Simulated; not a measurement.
Consider the substitution at a C–O bond: `O=COCO` + `OC[SiH2]O` → `O=CO[SiH2]CO` + `OCO`.

Isolated molecules relaxed with PBE0-D4/def2-TZVP; ΔE leaves out vibrations. CBS: MP2 limit from def2 TZ/QZ plus the TZ coupled-cluster correction, frozen cores. This one scheme is used for every species. Functionals use def2-TZVPP. One conformer a species, not always the lowest.

`O=COCO`:

```xyz
9

O     0.551   -0.063    1.626
C     1.208   -0.277    0.643
O     0.745   -0.315   -0.599
C    -0.680   -0.110   -0.710
O    -1.061    1.156   -0.346
H     2.290   -0.468    0.651
H    -0.890   -0.242   -1.769
H    -1.165   -0.888   -0.112
H    -0.997    1.207    0.616
```

`OC[SiH2]O`:

Z-matrix (Å, degrees):
```
C
Si 1 1.881
O 1 1.422 2 110.3
H 1 1.101 2 111.0 3 -123.9
H 1 1.094 2 110.6 3 118.3
O 2 1.658 1 107.3 3 47.6
H 2 1.492 1 111.0 3 168.9
H 2 1.482 1 110.8 3 -67.8
H 3 0.962 1 108.0 2 -44.8
H 6 0.957 2 117.7 1 92.1
```

`O=CO[SiH2]CO`:

```xyz
12

O    -1.807   -1.133   -0.878
C    -0.998   -1.053   -1.759
O     0.048   -0.237   -1.752
Si    0.255    0.847   -0.454
C     0.431   -0.073    1.175
O     0.992    0.862    2.086
H    -1.030   -1.654   -2.679
H     1.514    1.538   -0.806
H    -0.884    1.792   -0.440
H     1.074   -0.955    1.042
H    -0.555   -0.428    1.495
H     0.960    0.492    2.971
```

`OCO`:

```xyz
7

O    -0.025    0.087    1.215
C    -0.296   -0.262   -0.109
O     0.546    0.374   -1.023
H     0.874   -0.191    1.417
H    -1.347    0.002   -0.267
H    -0.158   -1.334   -0.287
H     0.406    1.323   -0.945
```

**Question.** Is it downhill or uphill in electronic energy at CCSD(T)/CBS, and by how much? (Estimate.)

**Answer.** The calculation gave: Uphill: ΔE = +11.1 kJ/mol.

**Question.** What do these levels give: ωB97X-V, ωB97M-V, HF/def2-TZVPP, MP2/def2-TZVPP, MP2/def2-QZVPP, SCS-MP2/def2-QZVPP? (Best estimate.)

**Answer.** The program gave: ωB97X-V 11.3, ωB97M-V 11.6, HF/def2-TZVPP 3.8, MP2/def2-TZVPP 12.2, MP2/def2-QZVPP 11.9, SCS-MP2/def2-QZVPP 10.0 kJ/mol.

Largest T1 diagnostic among the species: 0.015.

In def2-TZVPP, CCSD(T) changes the Hartree–Fock value by +7.7 kJ/mol (the triples alone add +2.0 kJ/mol) and MP2 changes it by +8.4 kJ/mol.

Wall times of runs on species here (7 to 12 atoms): CCSD(T)/def2-QZVPP single point, 3.1 s on one NVIDIA H100 GPU, with 2 threads; wB97X-V/def2-TZVPP single point (4 runs), 2.7 to 13 s each on 2 to 4 threads; B97M-V/def2-TZVPP single point (2 runs), 12 to 15 s each on 2 threads; MP2/def2-QZVPP single point (3 runs), 26 to 44 s each on 2 to 4 threads; PBE0-D4/def2-TZVP relaxation (4 runs), 6 to 57 s each on 2 to 4 threads; PBE0-D4/def2-TZVP vibrational analysis (2 runs), 2.7 to 4.2 min each on 2 threads. They ran on various AMD EPYC, Arm Neoverse and Intel Xeon processors. The hosts and some GPUs were shared, so the times are rough. The program was a development build.
